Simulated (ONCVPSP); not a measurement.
## Transferability test, ONCV potential for Mg

magnesium (Mg), optimised norm-conserving Vanderbilt (ONCV), made with ONCVPSP 4.0.1 (PBE, fully relativistic). Core [He], reference 2s2 2p6 3s2. Waves: 2s+3s: rc 1.45 bohr, ncon 4, nbas 7, qcut 10.2 1/bohr, 2 projectors; 2p: rc 1.15 bohr, ncon 5, nbas 8, qcut 14.4 1/bohr, 2 projectors, debl 1.7 Ha. Local part: polynomial inside 0.80 bohr (lpopt 5, dvloc0 2 Ha). Core correction: Teter function, fcfact 5.25, rcfact 1.5.

Open shells are filled in proportion to 2j + 1.

In the p channel the program set the typed energies aside and used -1.709, 0.250 Ha (j = l + 1/2; the other j can differ).

Energies are relative to the spin-unpolarised reference configuration 2s2 2p6 3s2; without spin polarisation the order of configurations can differ from experiment.

```json
{"valence configuration": "2s2 2p6 3s1", "charge": "+1", "ΔE all-electron (eV)": "7.960", "error AE − PS (meV)": "-0.1"}
{"valence configuration": "2s2 2p6 3s0", "charge": "+2", "ΔE all-electron (eV)": "22.985", "error AE − PS (meV)": "-1.7"}
{"valence configuration": "2s2 2p6 3s1.5", "charge": "+0.5", "ΔE all-electron (eV)": "3.144", "error AE − PS (meV)": "+0.1"}
{"valence configuration": "2s2 2p5 3s2", "charge": "+1", "ΔE all-electron (eV)": "58.542", "error AE − PS (meV)": "+170"}
```

Cost: the ONCVPSP run behind this took 5 s (wall time) on one thread (processor not recorded).
